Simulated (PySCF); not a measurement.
Isomers C$_{8}$H$_{9}$NSi:

A. `[SiH2](C1=CC(=C)C=C1C)C#N`
B. SMILES N#CC1(/C=C\[SiH3])C=CC=C1
C. SMILES C#C[Si@@H]1CCC=C(C#N)C1
D. `C#CC(=C)C(=C)[SiH2]CC#N`

Spectrum 1. ¹³C{¹H} NMR (computed): δ 159.0 (CH), 125.1 (C), 118.6 (C), 105.0 (CH), 88.3 (C), 26.5 (CH2), 17.7 (CH2), 11.6 (CH2).

Spectrum 2. ¹³C{¹H} NMR (computed): δ 159.6 (C), 156.7 (C), 147.8 (CH), 140.2 (C), 132.9 (CH2), 126.8 (CH), 124.7 (C), 18.5 (CH3).

Spectrum 3. ¹³C{¹H} NMR (computed): δ 151.6 (CH), 148.4 (CH), 145.0 (CH), 132.0 (CH), 121.9 (C), 56.4 (C).

Spectrum 4. ¹³C{¹H} NMR (computed): δ 146.2 (C), 141.2 (CH2), 138.8 (C), 134.4 (CH2), 121.2 (C), 90.9 (CH), 85.0 (C), -4.4 (CH2).

Computational details: coordinates at the GFN2-xTB level, shieldings: GIAO PBE0/pcSseg-1, in PySCF 2.14.0 with density-fitted response routines (a single conformation, no solvent model, rapidly exchanging positions averaged, no relativistic terms).

Scale: ¹³C vs TMS (reference shieldings calculated alike). Shifts are as computed. Against solution values, carbons near 30 ppm lie about +3 ppm off and those near 130 ppm about +5 ppm. Of 1309 compounds with measured shifts, 239 miss one by over three times the rms of a fit or turn the order of signals round; such compounds aren't used in these exercises.

Problem. Which spectrum belongs to which compound?

Solution. 1–C, 2–A, 3–B, 4–D.

- Spectrum 1 (C): 8 ¹³C signals; δC 159.0 is an alkene CH; δC 125.1 is a nitrile carbon.
- Spectrum 2 (A): 8 ¹³C signals; δC 159.6 is a fully substituted alkene carbon; δC 156.7 is a fully substituted alkene carbon.
- Spectrum 3 (B): 6 ¹³C signals; δC 151.6 is an alkene CH; δC 148.4 is an alkene CH.
- Spectrum 4 (D): 8 ¹³C signals; δC 146.2 is a fully substituted alkene carbon; δC 141.2 is a terminal =CH2 carbon.

Time and hardware: 4 timed runs behind this (PBE0/pcSseg-1 NMR shielding; inputs of 19 atoms) took 81 s to 1.7 min of wall time each, on one thread of Arm Neoverse N1. The hosts were shared, so the times are rough.
